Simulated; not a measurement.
Values are calculated unless marked as measured or tabulated.
Species: Mn21+. Configuration: [He] 2s2. Code: a radial shooting solver on a logarithmic mesh with Libxc functionals. Model: non-relativistic Kohn-Sham, LDA (Slater exchange, Perdew-Wang correlation), spin-unpolarised, spherical densities, point nucleus.

Normalised radial functions P(r) = r R(r), r in bohr:

```
   r/bohr * 1s (the largest magnitude, 3.63, reaches the edge; | marks zero)
 0.002958 |         *
 0.003585 |           *
 0.004343 |              *
 0.005263 |                *
 0.006377 |                   *
 0.007726 |                       *
 0.009362 |                           *
  0.01134 |                               *
  0.01374 |                                   *
  0.01665 |                                        *
  0.02018 |                                            *
  0.02445 |                                                 *
  0.02963 |                                                    *
   0.0359 |                                                      *
  0.04384 |                                                      *
  0.05312 |                                                    *
  0.06437 |                                                *
  0.07799 |                                         *
   0.0945 |                                 *
   0.1145 |                        *
   0.1387 |                *
   0.1681 |         *
   0.2037 |    *
   0.2468 | *
   0.2991 |*
   0.3624 *
   0.4391 *
    0.532 *
   0.6446 *
    0.781 *
```

1s: eigenvalue -7647.8 eV, 0 radial nodes, <r> = 0.0613 bohr, 90 % of the charge inside 0.109 bohr.

Cost: the run behind this needed 0.03 s of wall time on one thread (processor not recorded).
